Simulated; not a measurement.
Sn I, 50 electrons, occupied as [Kr] 4d10 5s2 5p2. Method: Dirac Kohn-Sham, PBEsol, spin-unpolarised, spherical densities, point nucleus; open shells fill j = l - 1/2 first; computed with a radial shooting solver on a logarithmic mesh with Libxc functionals.

Normalised radial functions P(r) = r R(r) (large component), r in bohr:

r	4d5/2
0.005132	0.0002
0.0069	0.0004
0.009277	0.0010
0.01247	0.0023
0.01677	0.0051
0.02255	0.0112
0.03031	0.0240
0.04075	0.0492
0.05479	0.0958
0.07367	0.1742
0.09904	0.2894
0.1332	0.4259
0.179	0.5296
0.2407	0.5065
0.3236	0.2670
0.4351	-0.1848
0.585	-0.6888
0.7865	-0.9987
1.057	-0.9777
1.422	-0.7147
1.911	-0.4014
2.57	-0.1711
3.455	-0.0523
4.645	-0.0104
6.245	-0.0012
8.396	-0.0001
11.29	0.0000

4d5/2: eigenvalue -25.021 eV, 1 radial node at r = 0.390 bohr, <r> = 1.11 bohr, 90 % of the charge inside 1.73 bohr.

Timing: the run behind this needed 0.22 s of wall time on one thread (processor not recorded).
